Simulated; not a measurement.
Basis-set extrapolation for `C[SiH](Cl)CN` (PBE0-D4/def2-TZVP geometry, frozen core, the Gaussian-basis code of the program). Multiplicity 1, RHF reference.

```
                      def2-TZVPP   def2-QZVPP
                 HF  -883.418179  -883.446636
    MP2 correlation    -0.881510    -0.948665
CCSD(T) correlation    -0.978003      not run
```

Energies in hartree. Use E(X) = E(∞) + A·exp(−7.88·√X) for Hartree–Fock and E(X) = E(∞) + B·X^(−2.97) for correlation, with X = 3 and 4, and add CCSD(T) minus MP2 of the smaller set to the MP2 limit.

Question: What is the CCSD(T) energy at the basis-set limit?

Answer: HF limit: -883.446636 + (-0.028457) × 0.13774 = -883.45056. MP2 limit: -0.948665 + (-0.067155) × 0.74074 = -0.99841. Higher-order term: -0.978003 − (-0.881510) = -0.09649. Total: -884.54546 hartree, 4.06 eV below CCSD(T)/def2-TZVPP.

Wall times of runs on this molecule (13 atoms): PBE0-D4/def2-TZVPP single point, 3.3 s; CCSD(T)/def2-TZVPP single point, 3.6 min. They ran on 4 threads of Arm Neoverse V2. The hosts were shared, so the times are rough. The program was a development build.
